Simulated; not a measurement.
All-electron atom: Pu4+ in [Rn] 5f3.5 6f0.5 (fractional occupations, a model configuration). Method: scalar-relativistic Kohn-Sham, LDA (Slater exchange, Perdew-Wang correlation), spin-unpolarised, spherical densities, finite nucleus; Fermi nuclear charge, rms radius 5.8948 fm; computed with a radial shooting solver on a logarithmic mesh with Libxc functionals.

Unscreened Slater integrals over Kohn-Sham orbitals (cm^-1).

| integral | value |
|---|---|
| F0(6f,6f) | 50903 |
| F2(6f,6f) | 27639 |
| F4(6f,6f) | 18734 |
| F6(6f,6f) | 13998 |
| F0(6f,5f) | 65467 |
| F2(6f,5f) | 13124 |
| F4(6f,5f) | 5692.5 |
| F6(6f,5f) | 3535.6 |
| G0(6f,5f) | 3673.9 |
| G2(6f,5f) | 4285.3 |
| G4(6f,5f) | 3391.8 |
| G6(6f,5f) | 2677.1 |
| F0(6f,6p) | 63268 |
| F2(6f,6p) | 17483 |
| G2(6f,6p) | 4197.0 |
| G4(6f,6p) | 3360.0 |
| F0(6f,6s) | 64474 |
| G3(6f,6s) | 1897.0 |
| F0(5f,5f) | 165510 |
| F2(5f,5f) | 83315 |
| F4(5f,5f) | 54620 |
| F6(5f,5f) | 40158 |
| F0(5f,6p) | 134670 |
| F2(5f,6p) | 61279 |
| G2(5f,6p) | 40234 |
| G4(5f,6p) | 30072 |
| F0(5f,6s) | 152030 |
| G3(5f,6s) | 48790 |
| F0(6p,6p) | 120230 |
| F2(6p,6p) | 66200 |
| F0(6p,6s) | 130010 |
| G1(6p,6s) | 81843 |
| F0(6s,6s) | 144100 |

Derived for the open shells (J is the average intra-shell exchange parameter used in DFT+U). 5f: F4/F2 = 0.656, F6/F2 = 0.482, J = (286 F2 + 195 F4 + 250 F6)/6435 = 6918 cm^-1. 6f: F4/F2 = 0.678, F6/F2 = 0.506, J = (286 F2 + 195 F4 + 250 F6)/6435 = 2340 cm^-1.

The run behind this needed 0.19 s (wall time) on one thread (processor not recorded).
